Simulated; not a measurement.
Species: C IV. Configuration: [He] 2s1. Method: non-relativistic Kohn-Sham, PBE, spin-unpolarised, spherical densities, point nucleus; without spin polarisation the odd electron is poorly described; computed with a radial shooting solver on a logarithmic mesh with Libxc functionals.

Normalised radial functions P(r) = r R(r), r in bohr:

r             2s
0.01374   0.0987
0.01848   0.1289
0.02504   0.1677
0.03367   0.2137
0.04527   0.2672
0.06086   0.3252
0.08183   0.3812
0.1109    0.4241
0.1491    0.4325
0.2005    0.3830
0.2695    0.2503
0.3653    0.0125
0.4911   -0.3019
0.6603   -0.6339
0.8877   -0.8778
1.203    -0.9164
1.617    -0.7127
2.175    -0.3973
2.924    -0.1453
3.963    -0.0289

2s: eigenvalue -56.080 eV, 1 radial node at r = 0.370 bohr, <r> = 1.28 bohr, 90 % of the charge inside 1.97 bohr.

Timing: the calculation behind this needed 0.03 s of wall time on one thread (processor not recorded).
